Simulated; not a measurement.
Reactions of C$_{4}$H$_{9}$N, SMILES `CCC(C)=N`.

Calculated with an electronic-structure code (gas phase, PBE0-D4/def2-TZVP geometries, no zero-point term in ΔE). CCSD(T)/CBS adds triple-zeta CCSD(T) − MP2 to the extrapolated MP2 energy (def2 sets, frozen cores). This one scheme is used for every species, atoms too. For atomizations the MP2-based limit and the directly extrapolated one differ by several kJ/mol either way, and by 10 to 25 for some Ge, Se and Sn compounds, so smaller differences from it don't rank the levels. Functionals use def2-TZVPP. Open shells (•) are unrestricted, without spin–orbit coupling. Spin–orbit coupling would lower the free atoms: a little for C. One conformer a species, not always the lowest.

```tsv
reaction	PBE-D4 (kJ/mol)	CCSD(T)/CBS(def2) (kJ/mol)
`CCC(C)=N` → `NC1CCC1`	53	55
`CCC(C)=N` + `BO` → `CC(=N)BO` + ethane	-30	-27
`CCC(C)=N` + H–F → `CCC(=N)F` + CH₄	-19	0
`CCC(C)=N` + HCl → `CC(=N)CCl` + CH₄	10	16
`CCC(C)=N` → `[CH2]` (triplet) + `CC(C)=N`	437	433
`CCC(C)=N` → 4 C• + 9 H• + N•	5709	5573
`CCC(C)=N` + `CCC(C)C(=O)O` → `CCC(C)C(=O)OC` + `CC(C)=N`	34	38
`CCC(C)=N` + NH₃ → `CC(=N)N` + ethane	-24	-9
`CCC(C)=N` + NH₃ → `CCC(=N)N` + CH₄	-34	-21
`CCC(C)=N` + `N[SiH](N)[SiH3]` → `CN[SiH](N)[SiH3]` + `CC(C)=N`	32	39
```

Largest T1 diagnostic: 0.014, for `BO`.

Wall times of runs on species here: PBE0-D4/def2-TZVP relaxation (19 runs), 0.65 to 51 s each. They ran on 2 to 4 threads of various AMD EPYC, Arm Neoverse and Intel Xeon processors (where recorded), plus one NVIDIA H100 GPU for 4 of the runs. Some shared hosts and GPUs; development build.
